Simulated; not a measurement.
Species: Te2+. Configuration: [Kr] 4d9 5s2 5p3 (not the ground configuration).

All-electron calculation, non-relativistic Kohn-Sham, revPBE, spin-polarised, spherical densities, point nucleus; open shells are filled with parallel spins first (spin-orbit coupling, left out, can overturn this in heavy ions); relativity is left out, which matters for an element this heavy. Program: a radial shooting solver on a logarithmic mesh with Libxc functionals.

Energy parts (eV):
part                       energy
total                 -179907.414
kinetic                179841.888
electron-nucleus      -425963.518
Hartree                 70841.152
exchange-correlation    -4626.936

Orbitals (lengths in bohr, moments of r in powers of bohr; r(90%) holds 90 % of the orbital's charge):
| orbital | occ. | eigenvalue (eV) | r(90%) |
|---|---|---|---|
| 1s up | 1 | -30426.32 | 0.0520 |
| 1s down | 1 | -30426.21 | 0.0520 |
| 2s up | 1 | -4578.497 | 0.194 |
| 2s down | 1 | -4578.099 | 0.194 |
| 2p up | 3 | -4297.767 | 0.174 |
| 2p down | 3 | -4297.413 | 0.174 |
| 3s up | 1 | -931.8646 | 0.492 |
| 3s down | 1 | -931.6154 | 0.492 |
| 3p up | 3 | -814.6811 | 0.489 |
| 3p down | 3 | -814.3903 | 0.488 |
| 3d up | 5 | -597.2935 | 0.466 |
| 3d down | 5 | -596.8996 | 0.466 |
| 4s up | 1 | -179.8095 | 1.14 |
| 4s down | 1 | -178.5317 | 1.14 |
| 4p up | 3 | -139.2171 | 1.21 |
| 4p down | 3 | -137.9368 | 1.21 |
| 4d up | 5 | -70.3429 | 1.43 |
| 4d down | 4 | -68.9850 | 1.42 |
| 5s up | 1 | -34.6543 | 2.84 |
| 5s down | 1 | -31.7901 | 2.87 |
| 5p up | 3 | -25.0587 | 3.25 |
| 5p down | 0 | -22.2185 | 3.36 |
| 6s up | 0 | -10.8561 | 6.34 |

The highest occupied level is 5p up at -25.059 eV. The density falls to 0.001 e/bohr^3 at r = 3.96 bohr. The electron density at the nucleus is 9.92e+04 e/bohr^3. Spin moment in Bohr magnetons: 4. The spin density at the nucleus is -1.0274 e/bohr^3 (1s -0.2310, 2s -0.2807, 3s 0.0085, 4s 0.1745, 5s -0.6987). Virial ratio -V/T = 2.00036.

Cost: the calculation behind this took 0.19 s of wall time on one thread of Arm Neoverse V2. The host was shared with other jobs, which can slow a run.
